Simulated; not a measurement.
C$_{6}$H$_{13}$N$_{2}$, charge -1, singlet, geometry from GFN2-xTB (a state made from the parent by changing its charge) (a gas-phase anion, which may not be bound at this level); SVWN5/6-311++G**.

Here is a job for the program.
Input:
```yaml
crystal:
  periodic: [false, false, false]
  atoms:
    - {symbol: C, position_ang: [2.76223431, -0.40271592, 0.32765510]}
    - {symbol: C, position_ang: [1.46936417, 0.40154621, -0.00781647]}
    - {symbol: N, position_ang: [1.33319060, 1.58300216, -0.20130324]}
    - {symbol: N, position_ang: [0.37591117, -0.68518629, -0.08243453]}
    - {symbol: C, position_ang: [-0.99701128, -0.23794214, -0.05375165]}
    - {symbol: C, position_ang: [-1.21478666, 0.67227941, -1.26352170]}
    - {symbol: C, position_ang: [-1.32027801, 0.56273240, 1.22606954]}
    - {symbol: C, position_ang: [-1.93163521, -1.46261756, -0.13204962]}
    - {symbol: H, position_ang: [2.73107323, -0.78207938, 1.35421029]}
    - {symbol: H, position_ang: [3.62710688, 0.25313712, 0.22812393]}
    - {symbol: H, position_ang: [2.87369900, -1.24958617, -0.35207147]}
    - {symbol: H, position_ang: [0.53728627, -1.35386587, 0.66846163]}
    - {symbol: H, position_ang: [-2.20792034, 1.12153472, -1.25154604]}
    - {symbol: H, position_ang: [-0.42921295, 1.43365436, -1.18845059]}
    - {symbol: H, position_ang: [-1.07995329, 0.11102370, -2.18585276]}
    - {symbol: H, position_ang: [-2.34325817, 0.94029435, 1.21570473]}
    - {symbol: H, position_ang: [-0.62069438, 1.39532471, 1.26224398]}
    - {symbol: H, position_ang: [-1.18253712, -0.05744392, 2.11372637]}
    - {symbol: H, position_ang: [-1.68886069, -2.05588190, -1.01184483]}
    - {symbol: H, position_ang: [-2.97321868, -1.14641250, -0.19592406]}
    - {symbol: H, position_ang: [-1.81454586, -2.09410448, 0.74987178]}
basis:
  gaussian:
    orbitals: 6-311++G__.json
hamiltonian:
  xc: {name: SVWN5}
total_charge: -1
```
The basis file holds 6-311++G** in the JSON format of the Basis Set Exchange.

The log (banner, timings and long lists left out):

```
Functional definition: SVWN5
2077 factors; their error is unknown
mean field evaluation 1: about -9303.8860 eV, gradient 1.1e2 eV
mean field evaluation 2: about -9014.7614 eV, gradient 2.6e2 eV
mean field evaluation 4: about -9330.4366 eV, gradient 2.2e1 eV
mean field evaluation 8: about -9331.9737 eV, gradient 8.4e-1 eV
mean field evaluation 16: about -9331.9158 eV, gradient 2.0e-3 eV
mean field evaluation 32: about -9331.8095 eV, gradient 1.9e0 eV
mean field -9331.91581827 eV, -342.9415809217 hartree, gradient 2.5e-5 eV, S^2 0.000000; 2 other end points of the search recorded, 0 dependent functions left out
reference -9331.91589521 eV, -342.9415837492 hartree; 32, 32 occupied and 235, 235 virtual orbitals, 2077 factors
Total energy: -9331.91589521 eV, -342.9415837492 hartree
```
